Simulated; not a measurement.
Results at the PBE0-D4/def2-TZVP geometry: LUMO energy (PBE/def2-TZVPP) -2.48 eV; size of the dipole moment (B3LYP/def2-TZVPP) 1.35 D; zero-point energy (PBE0-D4/def2-TZVP) 148.3 kJ/mol.

(1) Which molecule gave them?
A. `F[CH]([AlH2])[SiH3]`
B. `O/C([SiH3])=C/[SiH3]`
C. `N=C=CCF`
D. `F[SiH2][CH2][AlH2]`

Results:

(1) A. The others give `O/C([SiH3])=C/[SiH3]`: -1.63, 1.23, 228.3; `N=C=CCF`: -1.38, 2.22, 173.4; `F[SiH2][CH2][AlH2]`: -2.50, 1.43, 156.4.

B3LYP here is the variant with VWN-RPA as its local correlation; programs differ in this.

Wall-clock times of runs on species here: PBE0-D4/def2-TZVP vibrational analysis (4 runs), 1.8 to 3 min each. They ran on 2 to 4 threads of various Arm Neoverse and Intel Xeon processors. Shared hosts; development build.
